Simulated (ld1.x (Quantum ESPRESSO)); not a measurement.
## Building the ultrasoft potential for Tb (LDA (PZ), scalar-relativistic).

| Quantity | Value |
| --- | --- |
| Element | terbium (Tb) |
| Generator | ld1.x (Quantum ESPRESSO) 7.5 |
| Type | ultrasoft |
| Functional | LDA (PZ) |
| Relativity | scalar-relativistic |
| Frozen core | [Kr] 4d10 |
| Valence charge | 19 |
| Reference configuration | 4f9 5s2 5p6 5d0.5 6s1.5 6p0 |
| Partial waves | 5s (bound): rcut 1.70, rcutus 2.00 bohr; 6s (bound): rcut 1.70, rcutus 2.00 bohr; 5p (bound): rcut 2.55, rcutus 3.35 bohr; 6p (bound, empty): rcut 2.55, rcutus 3.35 bohr; 5d (bound): rcut 3.70, rcutus 4.30 bohr; 5d channel at 1.15 Ry: rcut 3.70, rcutus 4.30 bohr; 4f (bound): rcut 0.50, rcutus 0.65 bohr; 4f channel at 0.9 Ry: rcut 0.50, rcutus 0.65 bohr |
| Local potential | all-electron potential smoothed inside 1.35 bohr (lloc = -2) |
| Core correction | Bessel-smoothed model core inside 0.30 bohr |
| Augmentation charge | PSQ, inside the norm-conserving radii |

(1) Does the generator finish with these settings?

Results:

(1) No. ld1.x (Quantum ESPRESSO) 7.5 stopped with "chargeps: negative rho": the spherical valence density built from the smooth waves and the augmentation charge turned negative at some radius.

The run behind this lasted 0.16 s of wall time on one thread (processor not recorded).
